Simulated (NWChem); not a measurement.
System meant: CH6ClInO; SMILES of its parts CO.[Cl][InH2]

Here is an NWChem input.

```
start job
memory heap 200 mb stack 900 mb global 1100 mb
geometry units angstroms noautoz
  In     0.713073    -0.412423    -0.052844
  H      0.658510    -0.379459     1.665329
  H      1.963993    -0.545264    -1.215512
  Cl    -1.447384    -1.034059    -0.987145
  C     -0.570028     2.649794     0.483002
  O     -0.239044     1.691409    -0.505728
  H     -1.133780     3.484403     0.037812
  H      0.368815     3.045495     0.892041
  H     -1.156788     2.209550     1.306188
  H     -1.048062     1.286952    -0.874987
end
basis spherical
  * library def2-svp
end
ecp
  In library def2-ecp
end
dft
  xc b3lyp
  iterations 4
  mulliken
end
task dft energy
```

End of the output:

```
    Atom       Charge   Shell Charges
 -----------   ------   -------------------------------------------------------
    1 In  21    20.81   1.39  0.54  0.67  0.43  3.03  2.85  1.08  0.56  9.36  0.91
    2 H    1     1.11   0.60  0.49  0.02
    3 H    1     1.10   0.59  0.49  0.02
    4 Cl  17    17.16   2.00  1.96  1.05  0.81  5.82  2.26  3.25  0.01
    5 C    6     5.91   1.96  0.58  0.30  1.84  1.11  0.12
    6 O    8     8.05   1.97  0.88  0.56  2.74  1.88  0.02
    7 H    1     0.98   0.65  0.26  0.06
    8 H    1     0.97   0.65  0.26  0.06
    9 H    1     0.98   0.65  0.26  0.06
   10 H    1     0.93   0.54  0.20  0.19

 center of mass
 --------------
 x =   0.10452366 y =   0.17697322 z =   0.01071447

 moments of inertia (a.u.)
 ------------------
         841.857277978934          -0.000000000003          -0.000000000000
          -0.000000000003         617.538394218948           0.000000000000
          -0.000000000000           0.000000000000        1371.917957874114

     Multipole analysis of the density
     ---------------------------------

     L   x y z        total         alpha         beta         nuclear
     -   - - -        -----         -----         ----         -------
     0   0 0 0      0.000000    -29.000000    -29.000000     58.000000

     1   1 0 0      0.388973     18.582824     18.582824    -36.776674
     1   0 1 0     -1.401021      9.731872      9.731872    -20.864764
     1   0 0 1     -0.200013     -0.274364     -0.274364      0.348715

     2   2 0 0    -38.561167   -136.303994   -136.303994    234.046821
     2   1 1 0      3.915646     11.197643     11.197643    -18.479639
     2   1 0 1     -0.394455     -0.743356     -0.743356      1.092256
     2   0 2 0    -32.689924   -233.131563   -233.131563    433.573202
     2   0 1 1      0.574875     -4.140965     -4.140965      8.856805
     2   0 0 2    -39.670618    -36.822366    -36.822366     33.974115

 ------------------------------------------------------------------------
 dft energy failed                                                                                  0
 ------------------------------------------------------------------------
 ------------------------------------------------------------------------
  current input line :
    26: task dft energy
 ------------------------------------------------------------------------
 ------------------------------------------------------------------------
 This type of error is most commonly associated with calculations not reaching convergence criteria
 ------------------------------------------------------------------------
 For more information see the NWChem manual at https://nwchemgit.github.io

0:dft energy failed:Received an Error in Communication
```

Task: Can this run be used? If not, why, and what is the fix?

Result: The run did not converge; its last values are not results. Cause: the SCF was allowed too few iterations. This input runs:
```
start job
memory heap 200 mb stack 900 mb global 1100 mb
geometry units angstroms noautoz
  In     0.713073    -0.412423    -0.052844
  H      0.658510    -0.379459     1.665329
  H      1.963993    -0.545264    -1.215512
  Cl    -1.447384    -1.034059    -0.987145
  C     -0.570028     2.649794     0.483002
  O     -0.239044     1.691409    -0.505728
  H     -1.133780     3.484403     0.037812
  H      0.368815     3.045495     0.892041
  H     -1.156788     2.209550     1.306188
  H     -1.048062     1.286952    -0.874987
end
basis spherical
  * library def2-svp
end
ecp
  In library def2-ecp
end
dft
  xc b3lyp
  iterations 150
  mulliken
end
task dft energy
```
It converges to -767.15523 Ha (B3LYP/def2-SVP with def2 effective core potentials on In).
